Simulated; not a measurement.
Task: Neutral neptunium: order these configurations by energy. All-electron calculation, scalar-relativistic Kohn-Sham, PBEsol, spin-polarised, spherical densities, finite nucleus; Fermi nuclear charge, rms radius of each element as measured or else 0.836 A^(1/3) + 0.57 fm. Program: a radial shooting solver on a logarithmic mesh with Libxc functionals. Open shells are filled with parallel spins first. [Rn] 5f4 6d1 7s1 7p1; [Rn] 5f4 6d1 7s2; [Rn] 5f4 6d2 7s1; [Rn] 5f4 7s2 7p1; [Rn] 5f5 6d1 7s1; [Rn] 5f5 7s1 7p1; [Rn] 5f5 7s2.

Result: From the lowest, in eV above it: [Rn] 5f5 7s2 0.000; [Rn] 5f5 6d1 7s1 1.377; [Rn] 5f4 6d1 7s2 1.463; [Rn] 5f5 7s1 7p1 2.156; [Rn] 5f4 6d2 7s1 2.248; [Rn] 5f4 7s2 7p1 3.255; [Rn] 5f4 6d1 7s1 7p1 3.721.

Run times: 7 timed runs behind this took 0.34 to 4.3 s of wall time each (median 0.35 s), on one thread (processor not recorded).
